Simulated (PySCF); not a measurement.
Method: TPSSh-D3(BJ)/def2-TZVP run with PySCF. Gas-phase values, no solvent. One relaxed conformer stands for a flexible species; it need not be the lowest. 

Reference species (SMILES): `[SiH3]C[SiH2]C` (C–Si–C–Si torsion 59°) (neutral, multiplicity 1).

| Property | Value |
|---|---|
| S1 oscillator strength | 0.103 |
| HOMO–LUMO gap | 8.23 eV |

Changed species: `C[SiH](C)[SiH3]`.

Problem. Predict the effect on the S1 oscillator strength and HOMO–LUMO gap.

Solution. the S1 oscillator strength falls by 0.072, to 0.031; the HOMO–LUMO gap decreases by 0.90 eV, to 7.33 eV.
